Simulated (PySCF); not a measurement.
**Partial charges of `[O+]#[C-]->[Ag][N]=C=S`**

C2AgNOS (singlet state).
Structure used (PBE0-D3(BJ)/def2-SVP), in Å, numbered top down from 1:
```xyz
6
C2AgNOS angstrom
Ag     0.0092    0.0137    0.8012
C      0.0043    0.0086    2.7838
O     -0.0096   -0.0102    3.9105
N      0.0048    0.0043   -1.1741
C     -0.0008   -0.0032   -2.3635
S     -0.0080   -0.0132   -3.9579
```

Density: PBE0/pcSseg-1 (def2-TZVP on Ag) (PySCF); schemes: Mulliken and ESP-fitted. Isolated species at its PBE0-D3(BJ)/def2-SVP geometry, gas phase. Atoms past krypton carry effective core potentials; spin–orbit coupling is left out.

Question: Tabulate the Mulliken and ESP-fitted charges.

Answer: In e:

```json
{"atom": "Ag1", "environment": "silver bonded to C and N", "Mulliken": "+0.362", "ESP-fitted": "+0.182"}
{"atom": "C2", "environment": "carbon bonded to Ag and O", "Mulliken": "+0.398", "ESP-fitted": "+0.323"}
{"atom": "O3", "environment": "oxygen bonded to C", "Mulliken": "-0.123", "ESP-fitted": "-0.104"}
{"atom": "N4", "environment": "nitrogen bonded to Ag and C", "Mulliken": "-0.713", "ESP-fitted": "-0.145"}
{"atom": "C5", "environment": "carbon bonded to N and S", "Mulliken": "+0.214", "ESP-fitted": "-0.074"}
{"atom": "S6", "environment": "sulfur bonded to C", "Mulliken": "-0.139", "ESP-fitted": "-0.182"}
```

Mean size of the charges over all atoms: Mulliken 0.325 e, ESP-fitted 0.169 e. Each set sums to the total charge, 0, to within 0.001 e. The Mulliken scheme counts on each atom the diagonal of the density matrix times the overlap matrix over that atom's basis functions.

Lowest charge. The schemes don't all agree: Mulliken N4 (-0.713); ESP-fitted S6 (-0.182).

Highest charge. All schemes agree: Mulliken C2 (+0.398); ESP-fitted C2 (+0.323).

Question: Sum the charges by element, for elements with more than one atom.

Answer: 
```json
{"element": "C", "atoms": "2", "Mulliken": "+0.613", "ESP-fitted": "+0.249"}
```

Question: How many electrons does the Mulliken scheme count on S6?

Answer: Z − q = 16 − (-0.139) = 16.139.

Cost: the PBE0/pcSseg-1 Ag:def2-TZVP NMR shielding run behind this (6 atoms in its input) took 5.4 s on one thread (processor not recorded).
